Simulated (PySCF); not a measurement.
PySCF input:

```python
from pyscf import gto, scf, dft

mol = gto.M(
    atom='''
    Si    0.00000000    0.00000000    0.00000000
    ''',
    basis='def2-tzvpd',
    charge=1,
    spin=1,
    symmetry='D2h',
    verbose=4,
)

mf = dft.UKS(mol, xc='m062x').density_fit(auxbasis='def2-universal-jkfit')
mf.grids.level = 4
mf.conv_tol = 1e-9
mf.max_cycle = 100
mf.max_memory = 1500
mf.kernel()
if not mf.converged:
    mf = mf.newton()
    mf.kernel(mf.make_rdm1())
mf.analyze()
```

Problem. Predict the final energy.

Solution. -289.05583 Eh (M06-2X/def2-TZVPD).
